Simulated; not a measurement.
`C[SiH2][SiH2]Br` + HCl → `Cl[SiH2]Br` + `C[SiH3]`  (cleavage of the Si–Si bond)

Gas-phase electronic energies from the program, PBE0-D4/def2-TZVP geometries. CCSD(T)/CBS adds triple-zeta CCSD(T) − MP2 to the extrapolated MP2 energy (def2 sets, frozen cores). This one scheme is used for every species. DFT in def2-TZVPP. B3LYP here is the variant with VWN-RPA as its local correlation; programs differ in this. For Br outer-core shells are correlated without core-valence functions, which leaves a few kJ/mol of doubt a bond. Scalar relativity is left out up to krypton. Each species was taken in one conformer, which may not be the lowest.

```json
{"level": "PBE-D4", "ΔE (kcal/mol)": "-18.6", "difference from CCSD(T)/CBS": "3.4"}
{"level": "r2SCAN-D4", "ΔE (kcal/mol)": "-21.8", "difference from CCSD(T)/CBS": "0.2"}
{"level": "PBE0-D4", "ΔE (kcal/mol)": "-19.7", "difference from CCSD(T)/CBS": "2.3"}
{"level": "B3LYP-D4", "ΔE (kcal/mol)": "-21.6", "difference from CCSD(T)/CBS": "0.4"}
{"level": "ωB97X-V", "ΔE (kcal/mol)": "-21.9", "difference from CCSD(T)/CBS": "0.1"}
{"level": "ωB97M-V", "ΔE (kcal/mol)": "-23.2", "difference from CCSD(T)/CBS": "-1.2"}
{"level": "B2PLYP", "ΔE (kcal/mol)": "-23.4", "difference from CCSD(T)/CBS": "-1.4"}
{"level": "PBE", "ΔE (kcal/mol)": "-19.6", "difference from CCSD(T)/CBS": "2.4"}
{"level": "r2SCAN", "ΔE (kcal/mol)": "-22.1", "difference from CCSD(T)/CBS": "-0.1"}
{"level": "PBE0", "ΔE (kcal/mol)": "-20.6", "difference from CCSD(T)/CBS": "1.4"}
{"level": "B3LYP", "ΔE (kcal/mol)": "-23.1", "difference from CCSD(T)/CBS": "-1.1"}
{"level": "HF/def2-TZVPP", "ΔE (kcal/mol)": "-26.4", "difference from CCSD(T)/CBS": "-4.4"}
{"level": "MP2/def2-TZVPP", "ΔE (kcal/mol)": "-23.6", "difference from CCSD(T)/CBS": "-1.6"}
{"level": "SCS-MP2/def2-TZVPP", "ΔE (kcal/mol)": "-23.9", "difference from CCSD(T)/CBS": "-1.9"}
{"level": "CCSD/def2-TZVPP", "ΔE (kcal/mol)": "-21.8", "difference from CCSD(T)/CBS": "0.2"}
{"level": "CCSD(T)/def2-TZVPP", "ΔE (kcal/mol)": "-21.3", "difference from CCSD(T)/CBS": "0.7"}
{"level": "HF/def2-QZVPP", "ΔE (kcal/mol)": "-26.7", "difference from CCSD(T)/CBS": "-4.7"}
{"level": "MP2/def2-QZVPP", "ΔE (kcal/mol)": "-24.0", "difference from CCSD(T)/CBS": "-2.0"}
{"level": "SCS-MP2/def2-QZVPP", "ΔE (kcal/mol)": "-24.3", "difference from CCSD(T)/CBS": "-2.3"}
{"level": "HF/CBS(def2)", "ΔE (kcal/mol)": "-26.7", "difference from CCSD(T)/CBS": "-4.7"}
{"level": "MP2/CBS(def2)", "ΔE (kcal/mol)": "-24.2", "difference from CCSD(T)/CBS": "-2.2"}
{"level": "CCSD/CBS(def2)", "ΔE (kcal/mol)": "-22.4", "difference from CCSD(T)/CBS": "-0.4"}
{"level": "CCSD(T)/CBS", "ΔE (kcal/mol)": "-22.0", "difference from CCSD(T)/CBS": "0"}
```

Largest T1 diagnostic among the species: 0.010.

From PBE to PBE0 (25 % exact exchange), in def2-TZVPP and without D4, ΔE moves by −1.0 kcal/mol. The D4 term adds +1.5 kcal/mol with B3LYP and +0.9 kcal/mol with PBE0; it sums over pairs of atoms, weighted by their polarisabilities, and B3LYP, whose exchange is more repulsive, gets the larger term.

CCSD(T)/CBS has its own doubt, a few kJ/mol and more with outer-core shells, so smaller differences from it don't rank the levels.

Wall times of runs on species here (2 to 11 atoms): CCSD(T)/def2-QZVPP single point, 0.95 s on 2 threads; PBE0-D4/def2-TZVPP single point (4 runs), 0.2 to 4.3 s each on 2 to 4 threads; B97M-V/def2-TZVPP single point (3 runs), 0.7 to 4.9 s each on 2 to 4 threads; wB97M-V/def2-TZVPP single point (4 runs), 0.8 to 16 s each on 2 to 4 threads; PBE0-D4/def2-TZVP relaxation (4 runs), 0.65 to 32 s each on 2 to 4 threads; MP2/def2-QZVPP single point (2 runs), 11 to 29 s each on 2 to 4 threads. They ran on Arm Neoverse V1 or Arm Neoverse V2 (where recorded). Some hosts were shared, so the times are rough. The program was a development build.
